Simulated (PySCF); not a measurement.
**31P chemical shifts**

Computational details: GIAO PBE0/pcSseg-1 shieldings, geometry: GFN2-xTB, in PySCF 2.14.0 with density-fitted response routines (no solvent, rapidly exchanging positions averaged, non-relativistic, one computed conformer).

Shieldings were converted by a linear fit to measured shifts: 31P (scatter 18.1 ppm rms vs H3PO4, solution or neat liquid). A few per cent of atoms miss by over 2 rms, more outside the fitted compound classes.

Question: Give the 31P shifts of `FC(F)(F)p1cccc1`, `C=CP(=O)(O)C=C`.

Answer: 
```
       compound                    environment  δ (ppm)
FC(F)(F)p1cccc1                ring phosphorus      4.6
 C=CP(=O)(O)C=C  phosphorus bonded to 2 C, 2 O     22.8
```

Question: Match the shifts 96.2, 38.4, 17.6, -178.9, -193.9 ppm to `C#CC[P@@](C)(=O)O`, `O=C=PCCCO`, `COCCP=C=O`, `C#C[P@](=O)(O)CC`, `CCCn1cpcn1`.

Answer: 96.2: CCCn1cpcn1 (phosphorus bonded to 2 C, in a 5-membered ring); 38.4: C#CC[P@@](C)(=O)O (phosphorus bonded to 2 C, 2 O); 17.6: C#C[P@](=O)(O)CC (phosphorus bonded to 2 C, 2 O); -178.9: COCCP=C=O (phosphorus bonded to 2 C); -193.9: O=C=PCCCO (phosphorus bonded to 2 C).

Timing: 7 timed runs behind this (PBE0/pcSseg-1 NMR shielding; inputs of 13 to 17 atoms) needed 17 to 82 s of wall time each (median 21 s), on one thread of various AMD EPYC, Arm Neoverse and Intel Xeon processors (where recorded). Some hosts were shared with other jobs.
